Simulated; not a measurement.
Values are calculated unless marked as measured or tabulated.
Initial-state core-level shifts of neutral californium when its valence configuration changes from [Rn] 5f10 7s2. Level of theory: scalar-relativistic Kohn-Sham, BLYP, spin-polarised, spherical densities, finite nucleus; open shells are filled with parallel spins first (spin-orbit coupling, left out, can overturn this in heavy ions); Fermi nuclear charge, rms radius 5.84 fm (estimated from 0.836 A^(1/3) + 0.57 fm) (a radial shooting solver on a logarithmic mesh with Libxc functionals). Shifts are changes of the shell-averaged eigenvalues in eV (positive: less bound); the change of the density at the nucleus, which sets a Mossbauer isomer shift, is in e/bohr^3, on a base of 1.15e+07.

[
 {"valence": "5f10 7s1 7p1", "3s": "-1.602", "3d": "-1.602", "4f": "-1.604", "5d": "-1.615", "density at nucleus": "-189"},
 {"valence": "5f10.5 7s1.5", "3s": "+2.633", "3d": "+2.630", "4f": "+2.638", "5d": "+2.533", "density at nucleus": "-184"},
 {"valence": "5f10 6d1 7s1", "3s": "+0.333", "3d": "+0.337", "4f": "+0.336", "5d": "+0.374", "density at nucleus": "-209"},
 {"valence": "5f10 7s1.5 7p0.5", "3s": "-0.864", "3d": "-0.864", "4f": "-0.865", "5d": "-0.870", "density at nucleus": "-86"},
 {"valence": "5f9 6d1 7s2", "3s": "-5.383", "3d": "-5.371", "4f": "-5.373", "5d": "-4.973", "density at nucleus": "+189"},
 {"valence": "5f9 6d1 7s1 7p1", "3s": "-6.849", "3d": "-6.836", "4f": "-6.841", "5d": "-6.440", "density at nucleus": "-27"},
 {"valence": "5f8 6d1 7s2 7p1", "3s": "-13.921", "3d": "-13.898", "4f": "-13.872", "5d": "-12.917", "density at nucleus": "+483"}
]

Time and hardware: 8 timed runs behind this took 0.39 to 0.73 s of wall time each (median 0.4 s), on one thread (processor not recorded).
